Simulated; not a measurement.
The geometry has C3v symmetry (within 0.05 Å) and had no frequency check at the DFT level, so a distortion to lower symmetry isn't ruled out.

Ga13N13H30 nanodot (charge 0, multiplicity 1)

Level of theory: PBE0-D3(BJ)/def2-SVP // PBE-D3(BJ)/def2-SVP.

The HOMO is -7.09 eV and the dipole moment comes out as 11.01 D. The LUMO is -0.57 eV and the HOMO–LUMO gap is 6.52 eV. The total energy is -25746.1160 Ha.

```xyz
56

Ga    -0.5209    -0.5209    -0.5211
N      0.5843     0.5843     0.5843
N     -1.6740    -1.6739     0.5999
N     -1.6741     0.5999    -1.6740
Ga    -0.5133     1.7510     1.7508
N      0.5999    -1.6741    -1.6740
Ga     1.7510    -0.5134     1.7508
Ga     1.7509     1.7509    -0.5134
Ga    -2.8995    -0.6606     1.7992
Ga    -2.8996     1.7993    -0.6607
N     -1.6928     0.5008     2.7725
N     -1.6928     2.7726     0.5007
Ga    -0.6607    -2.8995     1.7992
Ga    -0.6608     1.7992    -2.8996
N      0.5008    -1.6928     2.7725
N      0.5007     2.7726    -1.6930
Ga     1.7993    -2.8996    -0.6607
Ga     1.7992    -0.6608    -2.8996
N      2.7726    -1.6928     0.5007
N      2.7726     0.5007    -1.6930
N     -3.9360     0.5401     0.5400
Ga    -0.5984    -0.5984     4.0933
Ga    -0.5982     4.0933    -0.5982
N      0.5400    -3.9361     0.5400
N      0.5397     0.5397    -3.9361
Ga     4.0933    -0.5983    -0.5982
H     -2.2676    -2.2676    -0.0004
H     -2.2678    -0.0004    -2.2676
H      0.2726     2.7155     2.7157
H     -0.0005    -2.2678    -2.2676
H      2.7155     0.2726     2.7157
H      2.7156     2.7155     0.2726
H     -3.9376    -1.5664     2.5685
H     -3.9372     2.5689    -1.5668
H     -2.2579     1.0985     3.3977
H     -2.2580     3.3977     1.0984
H     -1.5664    -3.9376     2.5685
H     -1.5667     2.5684    -3.9375
H      1.0985    -2.2580     3.3977
H      1.0984     3.3977    -2.2582
H      2.5688    -3.9372    -1.5668
H      2.5684    -1.5668    -3.9375
H      3.3977    -2.2580     1.0984
H      3.3977     1.0984    -2.2582
H     -4.5779    -0.0308    -0.0308
H     -4.5726     1.1144     1.1144
H      0.3682     0.3682     4.8883
H     -1.6038    -1.6038     4.8086
H      0.3689     4.8872     0.3688
H     -1.6031     4.8097    -1.6033
H     -0.0308    -4.5779    -0.0308
H      1.1144    -4.5726     1.1143
H     -0.0314    -0.0314    -4.5775
H      1.1138     1.1138    -4.5731
H      4.8872     0.3689     0.3688
H      4.8097    -1.6031    -1.6034
```
